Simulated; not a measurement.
Consider the cleavage of the Al–Al bond: `[OH][AlH][Al]([F])[CH2]S` + `CNC` → `C[N](C)[AlH][OH]` + `[F][AlH][CH2]S`.

Isolated molecules relaxed with PBE0-D4/def2-TZVP; ΔE leaves out vibrations. CCSD(T)/CBS is the MP2 limit (def2-TZVPP, def2-QZVPP) plus CCSD(T) − MP2 in def2-TZVPP, frozen cores. Functionals use def2-TZVPP. HSE06 is defined as in plane-wave codes. One conformer a species, not always the lowest. Close contacts that the SMILES don't draw, and that count in the energies: S···Al 2.50 Å in `[OH][AlH][Al]([F])[CH2]S`.

Task: Is it downhill or uphill in electronic energy at CCSD(T)/CBS, and by how much? (Estimate.)

Result: Computed: Downhill: ΔE = -56.7 kJ/mol.

Task: What do these levels give: revPBE-D4, r2SCAN-D4, PBE0-D4, CAM-B3LYP-D4, ωB97M-V, r2SCAN, r2SCANh, HSE06, CAM-B3LYP, RPA@PBE/def2-TZVPP, MP2/def2-SVP, SCS-MP2/def2-QZVPP? (An estimate is asked.)

Result: Computed: revPBE-D4 -36.2, r2SCAN-D4 -49.1, PBE0-D4 -37.8, CAM-B3LYP-D4 -65.8, ωB97M-V -63.4, r2SCAN -49.1, r2SCANh -50.0, HSE06 -38.2, CAM-B3LYP -66.5, RPA@PBE/def2-TZVPP -56.1, MP2/def2-SVP -69.1, SCS-MP2/def2-QZVPP -68.8 kJ/mol.

Largest T1 diagnostic among the species: 0.013.

Leaving LDA and LC-ωPBE aside and taking each functional with its dispersion term where it has one, the values, not all of them listed here, spread over 33.5 kJ/mol, from CAM-B3LYP-D4 to PBE-D4. In def2-TZVPP, CCSD(T) changes the Hartree–Fock value by +19.7 kJ/mol (the triples alone add +4.2 kJ/mol) and MP2 changes it by +11.1 kJ/mol. At CCSD(T), def2-SVP lies −3.5 kJ/mol from the extrapolated value and def2-TZVPP +0.2 kJ/mol.

Wall times of runs on species here (8 to 13 atoms): revPBE-D4/def2-TZVPP single point (4 runs), 1.4 to 3.7 s each; CAM-B3LYP-D4/def2-TZVPP single point (4 runs), 2.2 to 6.5 s each; wB97M-V/def2-TZVPP single point (4 runs), 6 to 15 s each; CCSD(T)/def2-TZVPP single point (4 runs), 26 s to 4.2 min each. They ran on 2 to 4 threads of Arm Neoverse V1 or Intel Xeon Platinum 8488C (where recorded). Some hosts were shared, and the program was a development build.
